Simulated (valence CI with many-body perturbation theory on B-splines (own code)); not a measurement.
## Cn XLII: E2, M1 decay

Level of theory: configuration interaction combined with many-body perturbation theory (CI+MBPT): three valence electrons over a frozen Dirac-Fock core [Xe] 4f14, a basis of 9 s, 9 p, 10 d, 8 f, 5 g, 3 h, 1 i functions for each j, with the one-electron correlation potential Σ1, the two-electron term Σ2, the three-electron term Σ3, Breit, model QED; selected CI, second order for the rest (own B-spline code, finite nucleus).

No measured spectrum was set against this ion. As an estimate, large intervals hold to a few tenths of a per cent, small ones and those within an open d or f shell to about a per cent. The list stops below the first excitations out of the core. Only levels of the ground parity were solved; by the run's estimate the other parity begins above the list, which can be wrong where configurations are misplaced. The start configuration was taken from a lighter ion of the sequence.

Lines 1 to 50 of 51 in falling wavelength, among levels below 1067800 cm⁻¹, chosen from the decays that carry over 1 % of a level's rate. Wavelengths and rates use the calculated energies. Electric multipoles are in the length gauge, E1 and E2 with the static RPA response of the core. S is in atomic units (e²a₀⁴ for E2 and M2, e²a₀⁶ for E3), for M1 in squared Bohr magnetons. Weak lines are less certain than strong ones. Lines between different terms over intervals too small for the method are left out, as are lines whose strength nearly cancels. The highest levels of a list are the least certain.

Levels are named by their leading jj configuration (3d3/2^4 stands for four electrons in 3d with j = 3/2), which in mixed levels can hold well under half, so a name can repeat and another be missing. Letters in brackets count levels of one name in rising energy.

| λ vac (Å) | Upper | Lower | Type | A (s⁻¹) | S (a.u.) |
| --- | --- | --- | --- | --- | --- |
| 3559 | (5d3/2^2 5d5/2) J=9/2 | (5d3/2^2 5d5/2) J=5/2 [a] | E2 | 1.09e-04 | 5.53e-04 |
| 3477 | (5d3/2^2 5d5/2) J=7/2 | (5d3/2^2 5d5/2) J=5/2 [a] | M1 | 2.36e+02 | 2.94e+00 |
| 1302 | (5d3/2^2 5d5/2) J=5/2 [b] | (5d3/2^2 5d5/2) J=3/2 | M1 | 8.53e+02 | 4.19e-01 |
| 381.1 | (5d3/2 5d5/2^2) J=3/2 [a] | (5d3/2^2 5d5/2) J=5/2 [b] | M1 | 3.38e+04 | 2.78e-01 |
| 381.0 | (5d5/2^3) J=3/2 | (5d3/2 5d5/2^2) J=3/2 [b] | M1 | 3.93e+04 | 3.22e-01 |
| 369.1 | (5d3/2 5d5/2^2) J=5/2 [a] | (5d3/2^2 5d5/2) J=5/2 [b] | M1 | 1.67e+05 | 1.86e+00 |
| 346.3 | (5d5/2^3) J=5/2 | (5d3/2 5d5/2^2) J=3/2 [b] | M1 | 8.93e+04 | 8.25e-01 |
| 335.8 | (5d3/2 5d5/2^2) J=7/2 [b] | (5d3/2^2 5d5/2) J=5/2 [b] | M1 | 5.36e+04 | 6.02e-01 |
| 335.3 | (5d3/2 5d5/2^2) J=5/2 [b] | (5d3/2^2 5d5/2) J=5/2 [b] | M1 | 1.87e+05 | 1.57e+00 |
| 333.8 | (5d3/2 5d5/2^2) J=7/2 [a] | (5d3/2^2 5d5/2) J=7/2 | M1 | 2.00e+05 | 2.20e+00 |
| 329.5 | (5d5/2^3) J=9/2 | (5d3/2 5d5/2^2) J=11/2 | M1 | 4.41e+04 | 5.85e-01 |
| 327.6 | (5d3/2^2 5d5/2) J=5/2 [a] | (5d3/2^3) J=3/2 | M1 | 6.18e+05 | 4.84e+00 |
| 318.2 | (5d3/2 5d5/2^2) J=9/2 | (5d3/2^2 5d5/2) J=7/2 | M1 | 2.26e+05 | 2.69e+00 |
| 317.8 | (5d5/2^3) J=3/2 | (5d3/2 5d5/2^2) J=5/2 [b] | M1 | 4.61e+04 | 2.19e-01 |
| 317.6 | (5d3/2 5d5/2^2) J=9/2 | (5d3/2^2 5d5/2) J=9/2 | M1 | 3.94e+05 | 4.68e+00 |
| 313.8 | (5d3/2^2 5d5/2) J=3/2 | (5d3/2^3) J=3/2 | M1 | 4.78e+05 | 2.19e+00 |
| 308.2 | (5d3/2 5d5/2^2) J=3/2 [a] | (5d3/2^2 5d5/2) J=1/2 | M1 | 1.22e+05 | 5.29e-01 |
| 304.6 | (5d5/2^3) J=9/2 | (5d3/2 5d5/2^2) J=9/2 | M1 | 4.70e+05 | 4.93e+00 |
| 304.5 | (5d3/2 5d5/2^2) J=7/2 [a] | (5d3/2^2 5d5/2) J=5/2 [a] | M1 | 8.49e+05 | 7.11e+00 |
| 300.9 | (5d3/2 5d5/2^2) J=1/2 | (5d3/2^2 5d5/2) J=1/2 | M1 | 7.26e+05 | 1.47e+00 |
| 300.8 | (5d3/2 5d5/2^2) J=5/2 [a] | (5d3/2^2 5d5/2) J=7/2 | M1 | 2.18e+04 | 1.32e-01 |
| 299.9 | (5d3/2^2 5d5/2) J=1/2 | (5d3/2^3) J=3/2 | M1 | 1.77e+05 | 3.54e-01 |
| 299.9 | (5d3/2^2 5d5/2) J=1/2 | (5d3/2^3) J=3/2 | E2 | 4.90e+03 | 2.13e-02 |
| 299.4 | (5d3/2^2 5d5/2) J=7/2 | (5d3/2^3) J=3/2 | E2 | 1.87e+03 | 3.21e-02 |
| 294.8 | (5d3/2 5d5/2^2) J=3/2 [a] | (5d3/2^2 5d5/2) J=3/2 | M1 | 6.96e+05 | 2.65e+00 |
| 294.4 | (5d3/2 5d5/2^2) J=11/2 | (5d3/2^2 5d5/2) J=9/2 | M1 | 2.37e+05 | 2.69e+00 |
| 293.3 | (5d5/2^3) J=5/2 | (5d3/2 5d5/2^2) J=5/2 [b] | M1 | 1.96e+05 | 1.10e+00 |
| 292.9 | (5d5/2^3) J=5/2 | (5d3/2 5d5/2^2) J=7/2 [b] | M1 | 1.26e+05 | 7.07e-01 |
| 292.4 | (5d5/2^3) J=3/2 | (5d3/2 5d5/2^2) J=5/2 [a] | M1 | 3.85e+05 | 1.43e+00 |
| 291.9 | (5d5/2^3) J=3/2 | (5d3/2 5d5/2^2) J=1/2 | M1 | 3.01e+05 | 1.11e+00 |
| 291.6 | (5d5/2^3) J=9/2 | (5d3/2 5d5/2^2) J=7/2 [a] | M1 | 6.61e+05 | 6.08e+00 |
| 288.2 | (5d3/2 5d5/2^2) J=1/2 | (5d3/2^2 5d5/2) J=3/2 | M1 | 4.82e+04 | 8.55e-02 |
| 287.6 | (5d3/2 5d5/2^2) J=5/2 [a] | (5d3/2^2 5d5/2) J=3/2 | M1 | 4.11e+05 | 2.18e+00 |
| 285.4 | (5d3/2 5d5/2^2) J=3/2 [b] | (5d3/2^2 5d5/2) J=5/2 [b] | M1 | 3.62e+05 | 1.25e+00 |
| 285.3 | (5d5/2^3) J=3/2 | (5d3/2 5d5/2^2) J=3/2 [a] | M1 | 4.51e+05 | 1.55e+00 |
| 283.6 | (5d3/2 5d5/2^2) J=3/2 [a] | (5d3/2^2 5d5/2) J=5/2 [a] | M1 | 2.93e+05 | 9.91e-01 |
| 278.4 | (5d3/2 5d5/2^2) J=7/2 [b] | (5d3/2^2 5d5/2) J=7/2 | M1 | 1.30e+05 | 8.29e-01 |
| 278.0 | (5d3/2 5d5/2^2) J=5/2 [b] | (5d3/2^2 5d5/2) J=7/2 | M1 | 1.77e+05 | 8.45e-01 |
| 277.8 | (5d3/2 5d5/2^2) J=7/2 [b] | (5d3/2^2 5d5/2) J=9/2 | M1 | 9.77e+04 | 6.22e-01 |
| 276.9 | (5d3/2 5d5/2^2) J=5/2 [a] | (5d3/2^2 5d5/2) J=5/2 [a] | M1 | 6.70e+04 | 3.16e-01 |
| 271.6 | (5d5/2^3) J=5/2 | (5d3/2 5d5/2^2) J=5/2 [a] | M1 | 3.58e+05 | 1.60e+00 |
| 265.4 | (5d5/2^3) J=5/2 | (5d3/2 5d5/2^2) J=3/2 [a] | M1 | 3.92e+05 | 1.63e+00 |
| 257.7 | (5d3/2 5d5/2^2) J=7/2 [b] | (5d3/2^2 5d5/2) J=5/2 [a] | M1 | 1.61e+04 | 8.20e-02 |
| 257.4 | (5d3/2 5d5/2^2) J=5/2 [b] | (5d3/2^2 5d5/2) J=5/2 [a] | M1 | 1.57e+04 | 5.95e-02 |
| 252.9 | (5d3/2^2 5d5/2) J=5/2 [b] | (5d3/2^3) J=3/2 | M1 | 4.20e+04 | 1.51e-01 |
| 252.9 | (5d3/2^2 5d5/2) J=5/2 [b] | (5d3/2^3) J=3/2 | E2 | 2.30e+03 | 1.27e-02 |
| 249.3 | (5d5/2^3) J=5/2 | (5d3/2 5d5/2^2) J=7/2 [a] | M1 | 2.03e+05 | 7.00e-01 |
| 242.8 | (5d3/2 5d5/2^2) J=3/2 [b] | (5d3/2^2 5d5/2) J=7/2 | E2 | 6.01e+03 | 1.81e-02 |
| 242.4 | (5d3/2 5d5/2^2) J=3/2 [b] | (5d3/2^2 5d5/2) J=1/2 | M1 | 7.74e+03 | 1.64e-02 |
| 234.1 | (5d3/2 5d5/2^2) J=3/2 [b] | (5d3/2^2 5d5/2) J=3/2 | M1 | 4.86e+04 | 9.25e-02 |

The calculation behind this took 2 min (wall time) on one thread of AMD EPYC 7R43 (Zen 3). The host was shared with other jobs.
